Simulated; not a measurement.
Reactions of `[CH3][GeH]([F])[SH]`.

Calculated with an electronic-structure code (gas phase, PBE0-D4/def2-TZVP geometries, no zero-point term in ΔE). CCSD(T)/CBS adds triple-zeta CCSD(T) − MP2 to the extrapolated MP2 energy (def2 sets, frozen cores). This one scheme is used for every species, atoms too. Functionals use def2-TZVPP. No spin–orbit coupling; open shells (•) take unrestricted orbitals. Spin–orbit coupling would lower the free atoms: a little for F. Bonds to Ga, Ge, Se are less sure, by a few kJ/mol each and by 10 to 20 or more in all where they break to atoms, as the def2 sets lack core-valence functions. Scalar relativity is left out up to krypton. One conformer a species, not always the lowest.

```json
{"reaction": "`[CH3][GeH]([F])[SH]` + `COB(S)O[SiH3]` → `C[O][GeH]([F])[SH]` + `CB(S)O[SiH3]`", "PBE-D4 (kcal/mol)": "17.9", "r2SCAN-D4 (kcal/mol)": "18.4", "ωB97X-V (kcal/mol)": "18.4", "MP2/CBS(def2) (kcal/mol)": "18.9"}
{"reaction": "`[CH3][GeH]([F])[SH]` + `OC(S)=[Se]` → `[OH][GeH]([F])[SH]` + `CC(S)=[Se]`", "PBE-D4 (kcal/mol)": "-5.7", "r2SCAN-D4 (kcal/mol)": "-6.7", "ωB97X-V (kcal/mol)": "-6.9", "MP2/CBS(def2) (kcal/mol)": "-10.4"}
{"reaction": "`[CH3][GeH]([F])[SH]` + H₂ → `[CH3][GeH2][F]` + H₂S", "PBE-D4 (kcal/mol)": "10.4", "r2SCAN-D4 (kcal/mol)": "10.4", "ωB97X-V (kcal/mol)": "8.5", "MP2/CBS(def2) (kcal/mol)": "11.4"}
{"reaction": "`[CH3][GeH]([F])[SH]` + `F[SiH2]Cl` → `[F][GeH]([SH])[Cl]` + `C[SiH2]F`", "PBE-D4 (kcal/mol)": "4.4", "r2SCAN-D4 (kcal/mol)": "4.6", "ωB97X-V (kcal/mol)": "4.8", "MP2/CBS(def2) (kcal/mol)": "6.8"}
{"reaction": "`[CH3][GeH]([F])[SH]` + `CF` → `[CH3][GeH]([F])[CH2]F` + H₂S", "PBE-D4 (kcal/mol)": "19.4", "r2SCAN-D4 (kcal/mol)": "20.0", "ωB97X-V (kcal/mol)": "19.0", "MP2/CBS(def2) (kcal/mol)": "20.8"}
{"reaction": "`[CH3][GeH]([F])[SH]` + `CO[Si](N)(O)O` → `C[O][Ge]([CH3])([F])[SH]` + `N[SiH](O)O`", "PBE-D4 (kcal/mol)": "15.3", "r2SCAN-D4 (kcal/mol)": "17.0", "ωB97X-V (kcal/mol)": "16.4", "MP2/CBS(def2) (kcal/mol)": "16.0"}
{"reaction": "`[CH3][GeH]([F])[SH]` + `B[SiH](O)[SiH3]` → `[BH2][GeH]([CH3])[F]` + `O[SiH]([SiH3])S`", "PBE-D4 (kcal/mol)": "-2.2", "r2SCAN-D4 (kcal/mol)": "-2.6", "ωB97X-V (kcal/mol)": "-3.7", "MP2/CBS(def2) (kcal/mol)": "-5.2"}
{"reaction": "`[CH3][GeH]([F])[SH]` + `BO[SiH2]F` → `[CH3][GeH]([F])[F]` + `BO[SiH2]S`", "PBE-D4 (kcal/mol)": "13.2", "r2SCAN-D4 (kcal/mol)": "14.3", "ωB97X-V (kcal/mol)": "14.0", "MP2/CBS(def2) (kcal/mol)": "16.0"}
{"reaction": "`[CH3][GeH]([F])[SH]` + `[F][Ga]([Cl])[GeH3]` → `[CH3][GeH]([F])[GeH3]` + `[F][Ga]([SH])[Cl]`", "PBE-D4 (kcal/mol)": "-0.5", "r2SCAN-D4 (kcal/mol)": "-1.2", "ωB97X-V (kcal/mol)": "-1.2", "MP2/CBS(def2) (kcal/mol)": "-1.3"}
{"reaction": "`[CH3][GeH]([F])[SH]` + F• → `[CH3][Ge]([F])[SH]`• + H–F", "PBE-D4 (kcal/mol)": "-60.3", "r2SCAN-D4 (kcal/mol)": "-54.2", "ωB97X-V (kcal/mol)": "-49.7", "MP2/CBS(def2) (kcal/mol)": "-58.9"}
```

(1) Give the CCSD(T)/CBS values in the same order. (Estimate.)

Largest T1 diagnostic: 0.017, for `OC(S)=[Se]`.

Results:

(1) Computed: 19.0, -9.5, 9.3, 6.3, 19.5, 16.5, -4.5, 15.7, -1.3, -52.6 kcal/mol.

Wall-clock times of runs on species here (2 to 13 atoms): PBE-D4/def2-TZVPP single point (29 runs), 0.1 to 14 s each on 2 to 4 threads, plus one NVIDIA H100 GPU for 3 of the runs; PBE0-D4/def2-TZVPP single point (29 runs), 0.05 to 13 s each on 2 to 4 threads, plus one NVIDIA H100 GPU for 3 of the runs; r2SCAN-D4/def2-TZVPP single point (29 runs), 0.2 to 14 s each on 2 to 4 threads, plus one NVIDIA H100 GPU for 3 of the runs; PBE0-D4/def2-TZVP relaxation (29 runs), 0.15 s to 1.8 min each on 2 to 4 threads, plus one NVIDIA H100 GPU for 5 of the runs; CCSD(T)/def2-TZVPP single point (29 runs), 0.1 s to 8.5 min each on 2 to 4 threads, plus one NVIDIA H100 GPU for 8 of the runs; PBE0-D4/def2-TZVP vibrational analysis (21 runs), 0.15 s to 3.1 min each on 2 to 4 threads. They ran on various AMD EPYC, Arm Neoverse and Intel Xeon processors (where recorded). Some hosts and some GPUs were shared with other jobs. The program was a development build.
